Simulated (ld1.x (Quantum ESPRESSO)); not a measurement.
Logarithmic derivatives: americium, ultrasoft

americium (Am), ultrasoft, made with ld1.x (Quantum ESPRESSO) 7.5 (BLYP, scalar-relativistic). Core [Xe] 4f14 5d10, reference 5f7 6s2 6p6 6d0 7s2 7p0. Waves: 6s (bound): rcut 2.10, rcutus 2.25 bohr; 7s (bound): rcut 2.10, rcutus 2.25 bohr; 6p (bound): rcut 2.30, rcutus 2.60 bohr; 7p (bound, empty): rcut 2.30, rcutus 2.60 bohr; 6d (bound, empty): rcut 3.05, rcutus 4.20 bohr; 6d channel at 0.25 Ry: rcut 3.05, rcutus 4.20 bohr; 5f (bound): rcut 1.05, rcutus 1.30 bohr; 5f channel at 0.6 Ry: rcut 1.05, rcutus 1.30 bohr. Local part: all-electron potential smoothed inside 1.85 bohr (lloc = -2). Core correction: a·sin(br)/r model core inside 0.95 bohr. Augmentation charge: PSQ, radius 0.80 bohr.

The phase is arctan(r·u′/u) with u = r·R(r), unwrapped; energies in Ry, scanned from -6 to 5 Ry. A pole is an energy at which the radial function vanishes at the test radius. The pseudo phase is shifted by a multiple of π to meet the all-electron one at the reference energy, and phase errors are pseudo minus all-electron; the curves can meet again beyond the range given. Levels narrower than the energy grid can be missing from the lists of poles. n/a: not evaluated, since a narrow level or a reset projector energy made the automatic matching unsafe.

Problem. For each channel, where are the poles, and over which energies does the pseudopotential scatter like the atom?

Solution.

```tsv
channel	radius (bohr)	reference energy (Ry)	poles, all-electron	poles, pseudo	unbroken range about the reference energy with phases within 0.05 rad	phase error 1 Ry above the reference energy (rad)
s	4.55	-0.28	0.15, 2.96	0.15, 2.87	below 1.4	-0.001
p	4.55	-0.06	-1.66, 0.90, 4.04	-1.66, 0.90, 4.11	below 2.2	+0.000
d	4.55	-0.08	0.13, 2.20	0.12, 3.10	below 0.7	+0.337
f	4.55	-0.17	1.60, 4.22	1.60, 4.22	n/a	n/a
```

Phases in the p channel:

| E (Ry) | all-electron | pseudo |
| --- | --- | --- |
| -6.00 | 1.479 | 1.479 |
| -5.48 | 1.475 | 1.475 |
| -4.96 | 1.469 | 1.469 |
| -4.44 | 1.463 | 1.463 |
| -3.92 | 1.456 | 1.456 |
| -3.40 | 1.447 | 1.447 |
| -2.88 | 1.435 | 1.435 |
| -2.36 | 1.418 | 1.418 |
| -1.84 | 1.386 | 1.386 |
| -1.32 | -1.774 | -1.774 |
| -0.80 | -1.852 | -1.852 |
| -0.28 | -2.124 | -2.124 |
| 0.24 | -4.208 | -4.208 |
| 0.76 | -4.670 | -4.670 |
| 1.28 | -4.803 | -4.803 |
| 1.80 | -4.978 | -4.974 |
| 2.32 | -6.445 | -6.354 |
| 2.84 | -7.640 | -7.630 |
| 3.36 | -7.779 | -7.773 |
| 3.88 | -7.839 | -7.834 |
| 4.40 | -7.884 | -7.878 |
| 4.92 | -7.933 | -7.922 |

Run time: the run behind this needed 2.6 s of wall time on one thread (processor not recorded).
